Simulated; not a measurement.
Consider the cleavage of the Si–Al bond: `C[SiH](S)[AlH][OH]` + H₂S → `C[SiH](S)S` + `[OH][AlH2]`.

Calculated with an electronic-structure code (gas phase, PBE0-D4/def2-TZVP geometries, no zero-point term in ΔE). CCSD(T)/CBS is the MP2 limit (def2-TZVPP, def2-QZVPP) plus CCSD(T) − MP2 in def2-TZVPP, frozen cores. This one scheme is used for every species. DFT in def2-TZVPP. One conformer a species, not always the lowest. Close contacts that the SMILES don't draw, and that count in the energies: Al···S 2.63 Å in `C[SiH](S)[AlH][OH]`.

```json
{"level": "PBE0-D4", "ΔE (kJ/mol)": "-60.5"}
{"level": "PBE", "ΔE (kJ/mol)": "-54.9"}
```

Problem. What does CCSD(T)/CBS give? (An estimate is asked.)

Solution. The calculation gave: -71.8 kJ/mol. The listed levels differ from it by 11.3, 16.9 kJ/mol.

Largest T1 diagnostic among the species: 0.012.

In def2-TZVPP, CCSD(T) changes the Hartree–Fock value by +25.9 kJ/mol (the triples alone add +3.3 kJ/mol) and MP2 changes it by +15.8 kJ/mol. From PBE to PBE0 (25 % exact exchange), in def2-TZVPP and without D4, ΔE moves by −6.2 kJ/mol.

CCSD(T)/CBS has its own doubt, a few kJ/mol and more with outer-core shells, so smaller differences from it don't rank the levels.

Wall times of runs on species here (3 to 12 atoms): PBE0-D4/def2-TZVPP single point (4 runs), 0.25 to 7 s each; CCSD(T)/def2-TZVPP single point (4 runs), 0.3 s to 8.5 min each. They ran on 2 to 4 threads of Arm Neoverse V1 or Arm Neoverse V2 (where recorded). Some hosts were shared, and the program was a development build.
